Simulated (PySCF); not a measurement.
Compound: Hf(C5H4Cl)Cl3, C5H4Cl4Hf (singlet state).
Geometry (PBE0-D3(BJ)/def2-SVP, Å), atoms numbered from 1 in this order:
```xyz
14
C5H4Cl4Hf angstrom
Hf     0.0738    0.0294   -1.3554
C      0.5295   -0.9860    0.8950
Cl     1.4067   -2.4581    0.9462
C     -0.8774   -0.8740    0.7806
C     -1.1835    0.5081    0.7398
C      0.0290    1.2356    0.8233
C      1.0982    0.3112    0.9150
H     -1.5767   -1.7059    0.7274
H     -2.1799    0.9369    0.6378
H      0.1258    2.3206    0.7983
H      2.1602    0.5381    0.9837
Cl     2.2940    0.0444   -2.1335
Cl    -0.9557    1.8866   -2.3623
Cl    -0.9633   -1.8307   -2.3527
```

The calculation used PBE0-D3(BJ)/def2-SVP geometry optimisation, gas phase, def2 core potentials past Kr (PySCF).

Take the most abundant isotopes and a rigid rotor. The values belong to one conformer.

(1) Give the principal moments of inertia and the rotational constants in GHz.

(2) Classify the top.

(3) What does the inertial defect say?

(4) List the rotational levels J(Ka,Kc) to J = 4 (cm⁻¹).

(5) Which types of transition are allowed, and where do some lines up to J = 4 fall?

Results:

(1) Ia = 661.41, Ib = 1040.79, Ic = 1092.17 u·Å²; 505379 MHz·u·Å²/I gives 764.1, 485.6 and 462.7 MHz, that is A = 0.7641, B = 0.4856, C = 0.4627 GHz.

(2) An asymmetric top: κ = (2 × 485.6 − 764.1 − 462.7)/(764.1 − 462.7) = -0.85.

(3) Not planar: Δ = Ic − Ia − Ib = -610.03 u·Å². For a rigid frame Δ = −2 Σ m c², so Σ m c² = 305.01 u·Å² lies off the ab plane: 13.27 from hydrogen and 291.75 from heavier atoms. The atom farthest from that plane is 2.20 Å away.

(4) Above 0(0,0):
J = 1: 1(0,1) 0.0316, 1(1,1) 0.0409, 1(1,0) 0.0417
J = 2: 2(0,2) 0.0949, 2(1,2) 0.1034, 2(1,1) 0.1057, 2(2,1) 0.1336, 2(2,0) 0.1336
J = 3: 3(0,3) 0.1896, 3(1,3) 0.1971, 3(1,2) 0.2017, 3(2,2) 0.2285, 3(2,1) 0.2287, 3(3,1) 0.2769, 3(3,0) 0.2769
J = 4: 4(0,4) 0.3157, 4(1,4) 0.3221, 4(1,3) 0.3297, 4(2,3) 0.3550, 4(2,2) 0.3556, 4(3,2) 0.4035, 4(3,1) 0.4035, 4(4,1) 0.4711, 4(4,0) 0.4711

(5) The dipole components are |μa| = 1.90 D, |μb| = 3.53 D, |μc| = 0.07 D. Intensities carry the squares of the components, which stand as 0.29 : 1.00 : 0.00 (a : b : c). Some lines, for components of 0.1 D or more:

```tsv
type	branch	J(Ka,Kc)	MHz	lower level (cm⁻¹)
b	Q	1(1,0) ← 1(0,1)	301	0.032
b	Q	2(1,1) ← 2(0,2)	326	0.095
b	Q	2(2,0) ← 2(1,1)	837	0.106
b	Q	3(2,2) ← 3(1,3)	939	0.197
b	R	2(0,2) ← 1(1,1)	1617	0.041
a	R	2(1,2) ← 1(1,1)	1874	0.041
b	Q	4(4,0) ← 4(3,1)	2027	0.403
b	R	4(2,2) ← 3(3,1)	2362	0.277
b	R	4(0,4) ← 3(1,3)	3553	0.197
b	R	4(1,4) ← 3(0,3)	3972	0.190
b	R	3(3,0) ← 2(2,1)	4295	0.134
```

Not checked by PBE0-D3(BJ)/def2-SVP frequencies. Constants of a rigid frame at the computed geometry: no zero-point averaging, no centrifugal distortion. Quadrupole hyperfine structure (35Cl) is left out.

Hardware: an Intel Xeon 6975P-C with one thread, shared host with 192 logical CPUs at a one-minute load of 35. Cost: 4.6 min of wall time, 1.1 GiB resident at most. This is the geometry optimisation.
